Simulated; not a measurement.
```yaml
crystal:
  periodic: [false, false, false]
  atoms:
    - {symbol: Sn, position_ang: [-0.004245, -0.002595, 0.361673]}
    - {symbol: H, position_ang: [-0.006924, -0.008503, 1.342129]}
    - {symbol: N, position_ang: [1.324423, -0.285967, -0.133552]}
    - {symbol: C, position_ang: [1.834190, 0.248677, -0.012807]}
    - {symbol: C, position_ang: [1.888509, 0.500105, 1.018198]}
    - {symbol: C, position_ang: [3.017313, -0.276851, -0.283479]}
    - {symbol: C, position_ang: [2.072017, 1.006186, -0.543895]}
    - {symbol: H, position_ang: [1.092516, -0.546988, -0.820057]}
    - {symbol: H, position_ang: [2.436253, 0.860176, 0.983344]}
    - {symbol: H, position_ang: [1.367465, 0.876725, 1.048518]}
    - {symbol: H, position_ang: [1.903143, -0.039800, 1.480050]}
    - {symbol: H, position_ang: [2.636289, -0.779872, 0.137872]}
    - {symbol: H, position_ang: [3.663884, 0.124957, -0.174256]}
    - {symbol: H, position_ang: [2.552418, -0.436102, -1.024366]}
    - {symbol: H, position_ang: [1.240332, 1.592318, -0.376937]}
    - {symbol: H, position_ang: [2.010636, 0.976659, -1.186341]}
    - {symbol: H, position_ang: [2.313703, 1.627156, -0.562049]}
    - {symbol: N, position_ang: [-0.376098, 1.316071, -0.130711]}
    - {symbol: C, position_ang: [-1.323469, 1.468064, -0.016463]}
    - {symbol: C, position_ang: [-1.381122, 1.627648, 0.871432]}
    - {symbol: C, position_ang: [-1.268551, 2.361003, -0.290571]}
    - {symbol: C, position_ang: [-2.054853, 1.037426, -0.544124]}
    - {symbol: H, position_ang: [-0.138969, 1.183620, -0.699217]}
    - {symbol: H, position_ang: [-1.966662, 1.972650, 1.142391]}
    - {symbol: H, position_ang: [-1.688749, 0.882978, 1.051353]}
    - {symbol: H, position_ang: [-0.926007, 1.676773, 1.477287]}
    - {symbol: H, position_ang: [-0.642169, 2.676652, 0.130641]}
    - {symbol: H, position_ang: [-1.677571, 2.661423, -0.212792]}
    - {symbol: H, position_ang: [-0.897649, 2.832084, -0.884318]}
    - {symbol: H, position_ang: [-1.806108, 0.461041, -0.436141]}
    - {symbol: H, position_ang: [-1.851589, 1.251009, -1.384112]}
    - {symbol: H, position_ang: [-2.366146, 1.528972, -0.565688]}
    - {symbol: N, position_ang: [-0.954285, -0.983643, -0.123620]}
    - {symbol: C, position_ang: [-0.816769, -1.716841, -0.037715]}
    - {symbol: C, position_ang: [-0.499095, -2.221024, 0.983132]}
    - {symbol: C, position_ang: [-1.747555, -2.478639, -0.310439]}
    - {symbol: C, position_ang: [-0.019444, -2.372658, -0.678370]}
    - {symbol: H, position_ang: [-1.120671, -0.705032, -0.826570]}
    - {symbol: H, position_ang: [-0.457317, -2.986397, 1.098570]}
    - {symbol: H, position_ang: [0.088583, -1.641513, 1.185786]}
    - {symbol: H, position_ang: [-0.965702, -1.658177, 1.456058]}
    - {symbol: H, position_ang: [-2.321044, -2.222323, 0.144481]}
    - {symbol: H, position_ang: [-1.457977, -3.250926, -0.208588]}
    - {symbol: H, position_ang: [-1.660577, -2.317116, -1.046764]}
    - {symbol: H, position_ang: [0.653394, -2.043564, -0.413960]}
    - {symbol: H, position_ang: [-0.169854, -2.206740, -1.220170]}
    - {symbol: H, position_ang: [0.058119, -3.143654, -0.532625]}
basis:
  gaussian: {orbitals: def2-SVPD, fitting: {mean_field: def2-universal-jkfit}}
hamiltonian: {xc: {name: SPW92}}
scf: {lower_state_search: off}
output: {forces: true}
```

```sh
$ dft run in.yaml --threads 2 --pin off --events-out ev --progress --plain --max-ram 32768MiB --backend cuda --devices 0, --max-vram 18GiB
```

Shortened log:

```
Functional definition: SPW92
1907 factors; integrals over basis functions are off by at most 7.0e-2 eV
mean field evaluation 1: about -22415.9934 eV, gradient 3.6e2 eV
mean field evaluation 2: about -20409.5647 eV, gradient 9.6e2 eV
mean field evaluation 4: about -22529.1762 eV, gradient 2.3e2 eV
mean field evaluation 8: about -22642.3013 eV, gradient 4.1e0 eV
mean field evaluation 16: about -22642.3469 eV, gradient 2.9e-3 eV
mean field -22642.34689741 eV, -832.0909009460 hartree, gradient 9.5e-6 eV, S^2 0.000000; 0 other end points of the search recorded, 2 dependent functions left out
reference -22642.34696852 eV, -832.0909035592 hartree; 73, 73 occupied and 505, 505 virtual orbitals, 1907 factors
Total energy: -22642.34696852 eV, -832.0909035592 hartree
Atom 0 force    -4.455380    -3.387300    -2.054280 eV/Å
Atom 1 force    -0.526734    -0.581218    60.380251 eV/Å
Atom 2 force  -124.679022  -172.061161   -39.156407 eV/Å
Atom 3 force   137.482511    98.610027    44.454579 eV/Å
Atom 4 force    11.609629   -19.468230    19.564647 eV/Å
Atom 5 force    10.844408    -3.006138   -14.881747 eV/Å
Atom 6 force     0.085251    22.959603    12.712637 eV/Å
Atom 7 force    -5.123502   -10.205534   -24.810486 eV/Å
Atom 8 force    49.946797    33.663276     2.335921 eV/Å
Atom 9 force   -49.748802    39.626827     7.959161 eV/Å
Atom 10 force     0.959422   -32.585828    28.570879 eV/Å
Atom 11 force    -8.219798   -24.475520    18.538528 eV/Å
Atom 12 force    26.031830    14.831040     3.976087 eV/Å
Atom 13 force     0.162494    -4.799963   -13.646374 eV/Å
Atom 14 force    -3.780507     4.921294    -1.020109 eV/Å
Atom 15 force    -6.066948    -4.767307   -65.491587 eV/Å
Atom 16 force    26.016718    52.115213     1.768950 eV/Å
Atom 17 force    42.937939    20.952799    30.170646 eV/Å
Atom 18 force    -9.626812   -40.134216   -37.717770 eV/Å
Atom 19 force    -5.569227     6.342276    74.400250 eV/Å
Atom 20 force    96.204763     2.921154   -45.985799 eV/Å
Atom 21 force   -19.084354   -48.618913   -34.512796 eV/Å
Atom 22 force    25.464367    -8.429932   -64.604222 eV/Å
Atom 23 force   -31.588246    18.872288    14.530003 eV/Å
Atom 24 force    -8.212633   -19.486478    10.465222 eV/Å
Atom 25 force    20.996219     3.758263    24.200505 eV/Å
Atom 26 force    14.891161    13.437416    11.091733 eV/Å
Atom 27 force  -118.770447    87.630522    21.335090 eV/Å
Atom 28 force     7.870274     7.891486   -17.448924 eV/Å
Atom 29 force    16.738522   -63.321117     9.733909 eV/Å
Atom 30 force     2.357803     0.596268   -13.703693 eV/Å
Atom 31 force   -60.038353    74.041090    -2.415717 eV/Å
Atom 32 force   -63.163617   193.908190   -25.044882 eV/Å
Atom 33 force    31.442731  -210.829201    22.541169 eV/Å
Atom 34 force     0.575659     3.037820    10.634502 eV/Å
Atom 35 force    -6.631063   -12.635956     5.837352 eV/Å
Atom 36 force    22.078648   -20.711060    59.283853 eV/Å
Atom 37 force    -8.231825     8.449770   -23.410587 eV/Å
Atom 38 force     1.862644   -28.109208     5.181548 eV/Å
Atom 39 force    15.434750     7.187049     6.379174 eV/Å
Atom 40 force   -10.712197     6.632973    11.634015 eV/Å
Atom 41 force   -22.748674     8.867228    16.074343 eV/Å
Atom 42 force     3.986503   -18.793588     2.440407 eV/Å
Atom 43 force    -0.730526     6.011285   -31.909680 eV/Å
Atom 44 force    22.408575     8.929161     6.291580 eV/Å
Atom 45 force   -23.178137    25.428504   -88.569226 eV/Å
Atom 46 force     2.497184   -25.214953     3.897348 eV/Å
Dipole moment:     0.123496     0.422292     0.083003 e Å
Checks for a lower state left out: stability, starts, cluster_reference, orbital_swaps, neighbouring_geometries, increment
```

In this input the geometry is squeezed to about two thirds of its size. The calculation finished and met its thresholds. The result belongs to that input, not to the species as meant.

In the def2 sets Sn takes a core potential; there is no spin–orbit coupling.

Time and hardware: the calculation behind this (47 atoms in its input) needed 10 s on one NVIDIA H100 GPU, with 2 threads of AMD EPYC 7R13. The host and GPU were shared, and the program was a development build.
